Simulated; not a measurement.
Program: an electronic-structure code. Geometries: PBE0-D4/def2-TZVP. ΔE: electronic, gas phase. CBS: MP2 limit from def2 TZ/QZ plus the TZ coupled-cluster correction, frozen cores. Double bonds are as drawn, so ΔE can hold a change between cis and trans. Functionals use def2-TZVPP. B3LYP here is the variant with VWN-RPA as its local correlation; programs differ in this. Each species was taken in one conformer, which may not be the lowest.

Reaction (ligand exchange at the Al–C bond): `O/[C]([AlH2])=C\Cl` + `CC(=N)O` → `C/C(O)=[N]\[AlH2]` + `O/C=C\Cl`

`O/[C]([AlH2])=C\Cl`:

```xyz
9

O    -1.010   -1.273   -0.573
C    -0.192   -0.297   -0.123
Al   -0.865    1.512    0.187
C     1.108   -0.499    0.135
Cl    1.848   -2.050   -0.092
H    -0.499   -2.093   -0.664
H    -2.378    1.885   -0.077
H     0.214    2.545    0.713
H     1.775    0.270    0.495
```

`CC(=N)O`:

Z-matrix (Å, degrees):
```
C
C 1 1.493
H 1 1.092 2 109.8
H 1 1.092 2 109.8 3 117.7
H 1 1.088 2 111.1 3 -121.1
N 2 1.263 1 129.2 3 121.0
O 2 1.346 1 111.4 3 -59.0
H 6 1.014 2 111.4 1 0.0
H 7 0.967 2 106.0 1 180.0
```

`C/C(O)=[N]\[AlH2]`:

```xyz
11

C     0.226    0.706   -1.568
C     0.523    0.397   -0.135
O     1.663    1.017    0.253
N    -0.150   -0.321    0.631
Al   -1.220   -1.356    1.533
H     1.056    0.375   -2.196
H    -0.691    0.213   -1.879
H     0.131    1.786   -1.701
H     1.801    0.782    1.179
H    -0.928   -2.911    1.546
H    -2.409   -0.688    2.338
```

`O/C=C\Cl`:

Z-matrix (Å, degrees):
```
C
C 1 1.329
O 1 1.339 2 126.4
H 1 1.083 2 120.5 3 180.0
Cl 2 1.727 1 120.6 3 -0.0
H 2 1.078 1 123.5 3 -180.0
H 3 0.968 1 108.3 2 -0.0
```

```csv
level,ΔE (kJ/mol)
PBE,-74.6
PBE0,-76.3
B3LYP,-83.0
SCS-MP2/def2-TZVPP,-79.9
CCSD/def2-TZVPP,-78.0
HF/def2-QZVPP,-87.2
MP2/def2-QZVPP,-79.0
SCS-MP2/def2-QZVPP,-79.8
```

(1) What does CCSD(T)/CBS give? (Estimate.)

Largest T1 diagnostic among the species: 0.014.

## Answers

(1) Computed: -76.0 kJ/mol. The listed levels differ from it by 1.4, -0.3, -7.0, -3.9, -2.0, -11.2, -3.0, -3.8 kJ/mol.

In def2-TZVPP, CCSD(T) changes the Hartree–Fock value by +11.0 kJ/mol (the triples alone add +1.8 kJ/mol) and MP2 changes it by +8.1 kJ/mol.

CCSD(T)/CBS has its own doubt, a few kJ/mol and more with outer-core shells, so smaller differences from it don't rank the levels.

Wall times of runs on species here (7 to 11 atoms): PBE0-D4/def2-TZVPP single point (4 runs), 2.5 to 2.7 s each on 2 to 4 threads; MP2/def2-QZVPP single point (4 runs), 14 to 22 s each on 2 to 4 threads; PBE0-D4/def2-TZVP relaxation (4 runs), 19 to 31 s each on 2 to 4 threads; CCSD(T)/def2-TZVPP single point (4 runs), 45 s to 2.3 min each on 2 to 4 threads; PBE0-D4/def2-TZVP vibrational analysis (2 runs), 75 to 94 s each on 2 threads. They ran on Arm Neoverse V1 or Arm Neoverse V2. The hosts were shared with other jobs. The program was a development build.
